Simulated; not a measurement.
The aluminium ion Al4.25+, 8.75 electrons, occupied as [He] 2s2 2p(up 2.75, down 2) (fractional occupations, a model configuration).

Calculated with a radial shooting solver on a logarithmic mesh with Libxc functionals: scalar-relativistic Kohn-Sham, r2SCAN, spin-polarised, spherical densities, finite nucleus; meta-GGA in the generalised Kohn-Sham scheme; Fermi nuclear charge, rms radius 3.061 fm.

Energy parts (eV):
part                      energy
total                  -6395.718
kinetic                 6410.593
electron-nucleus      -14606.400
Hartree                 2245.638
exchange-correlation    -445.550

Orbitals (lengths in bohr, moments of r in powers of bohr; <r^-3> diverges for s and p1/2; r(max) is where P^2 peaks; r(90%) holds 90 % of the orbital's charge):
orbital  occ.  eigenvalue (eV)  r(90%)  <r^-3>   r(max)
1s up       1        -1613.331   0.215       -  0.07838
1s down     1        -1611.825   0.214       -  0.07835
2s up       1        -189.8289   0.932       -   0.4844
2s down     1        -186.9920   0.938       -   0.4861
2p up    2.75        -150.7508   0.923   40.60   0.4129
2p down     2        -147.4508   0.933   40.03   0.4155

The highest occupied level is 2p down at -147.45 eV. The electron density at the nucleus is 1507 e/bohr^3 (large components only).

Time and hardware: the run behind this took 0.07 s of wall time on one thread (processor not recorded).
